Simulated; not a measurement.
The same ligand exchange along the group B, Al, Ga.

Isolated molecules relaxed with PBE0-D4/def2-TZVP; ΔE leaves out vibrations. CBS: MP2 limit from def2 TZ/QZ plus the TZ coupled-cluster correction, frozen cores. This one scheme is used for every species. Functionals use def2-TZVPP. For Ga outer-core shells are correlated without core-valence functions, which leaves a few kJ/mol of doubt a bond. Scalar relativity is left out up to krypton. One conformer a species, not always the lowest.

```tsv
reaction	B2PLYP (kcal/mol)	CCSD(T)/CBS(def2) (kcal/mol)
`CC(C)B(O)O` + NH₃ → `NB(O)O` + `CCC`	-23.4	-21.2
`C[CH](C)[Al]([OH])[OH]` + NH₃ → `[NH2][Al]([OH])[OH]` + `CCC`	-26.8	-25.5
`C[CH](C)[Ga]([OH])[OH]` + NH₃ → `[NH2][Ga]([OH])[OH]` + `CCC`	-13.2	-11.1
```

Largest T1 diagnostic: 0.013, for `[NH2][Ga]([OH])[OH]`.

Wall times of runs on species here: PBE0-D4/def2-TZVP vibrational analysis (5 runs), 7.5 s to 2.7 min each. They ran on 2 to 4 threads of AMD EPYC 7R13 (where recorded). Some shared hosts; development build.
